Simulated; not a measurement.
Reactions of CH6BFSn (`C[B](F)[SnH3]`).

Isolated molecules relaxed with PBE0-D4/def2-TZVP; ΔE leaves out vibrations. CBS: MP2 limit from def2 TZ/QZ plus the TZ coupled-cluster correction, frozen cores. This one scheme is used for every species. DFT in def2-TZVPP. def2 core potentials past Kr. For Ge, Sn, Ti outer-core shells are correlated without core-valence functions, which leaves a few kJ/mol of doubt a bond. Scalar relativity is left out up to krypton. Each species was taken in one conformer, which may not be the lowest. Close contacts that the SMILES don't draw, and that count in the energies: Al···F 2.01 Å in `CB(F)[NH][AlH2]`; Cl···Al 2.50 Å in `[CH3][Al]([CH3])[CH2]Cl`.

```
                                                                                                                               reaction  PBE-D4 (kJ/mol)  MP2/CBS(def2) (kJ/mol)  B2PLYP (kJ/mol)  HF/CBS(def2) (kJ/mol)
                                                                                                `C[B](F)[SnH3]` + H₂ → `CBF` + `[SnH4]`              -25                     -25              -41                    -68
                                                                         `C[B](F)[SnH3]` + `[NH2][AlH2]` → `CB(F)[NH][AlH2]` + `[SnH4]`             -124                    -132             -133                   -141
`C[B](F)[SnH3]` + `CC1=CC(C(F)(F)F)=[O+][Ti-]([CH3])([F])([F])[O]1` → `C[B](C)[SnH3]` + `CC1=CC(C(F)(F)F)=[O+][Ti-]([F])([F])([F])[O]1`              -56                     -43              -48                    -44
                                                                                           `C[B](F)[SnH3]` + HCl → `[Cl][SnH3]` + `CBF`              -94                    -108             -110                   -137
                                                                                  `C[B](F)[SnH3]` + silanol → `[SnH4]` + `CB(F)O[SiH3]`             -150                    -156             -167                   -188
                                                                                       `C[B](F)[SnH3]` + `CCN` → `CC[NH][SnH3]` + `CBF`                8                     -11               -5                    -13
                                                                                    `C[B](F)[SnH3]` + `BC=C` → `B[C](=C)[SnH3]` + `CBF`               13                      -3                5                      2
                                                                `C[B](F)[SnH3]` + `[OH][GeH2][CH2]Cl` → `[OH][GeH2][SnH3]` + `CB(F)CCl`              -74                     -68              -74                    -79
                                                                             `C[B](F)[SnH3]` + `BCC(C)C` → `C[CH](C)[SnH3]` + `BCB(C)F`              -48                     -57              -51                    -45
                                                    `C[B](F)[SnH3]` + `[CH3][Al]([CH3])[CH2]Cl` → `CB(F)CCl` + `[CH3][Al]([CH3])[SnH3]`              -54                     -55              -56                    -68
```

Give the CCSD(T)/CBS values in the same order. (Estimate.)

The program gave: -29, -132, -42, -104, -158, -5, 3, -68, -51, -55 kJ/mol.

Largest T1 diagnostic: 0.020, for `CC1=CC(C(F)(F)F)=[O+][Ti-]([F])([F])([F])[O]1`.

Wall times of runs on species here (2 to 21 atoms): PBE0-D4/def2-TZVPP single point (25 runs), 0.05 to 3.7 s each on 2 to 11 threads, plus one NVIDIA H100 GPU for 2 of the runs; PBE-D4/def2-TZVPP single point (25 runs), 0.1 to 3.7 s each on 2 to 11 threads, plus one NVIDIA H100 GPU for 2 of the runs; PBE0-D4/def2-TZVP relaxation (25 runs), 0.15 to 75 s each on 2 to 11 threads, plus one NVIDIA H100 GPU for 2 of the runs; PBE0-D4/def2-TZVP vibrational analysis (16 runs), 0.15 s to 4.3 min each on 2 to 4 threads; CCSD(T)/def2-TZVPP single point (25 runs), 0.1 s to 16 min each on 2 to 11 threads, plus one NVIDIA H100 GPU for 2 of the runs. They ran on various AMD EPYC and Arm Neoverse processors (where recorded). Some hosts were shared with other jobs. The program was a development build.
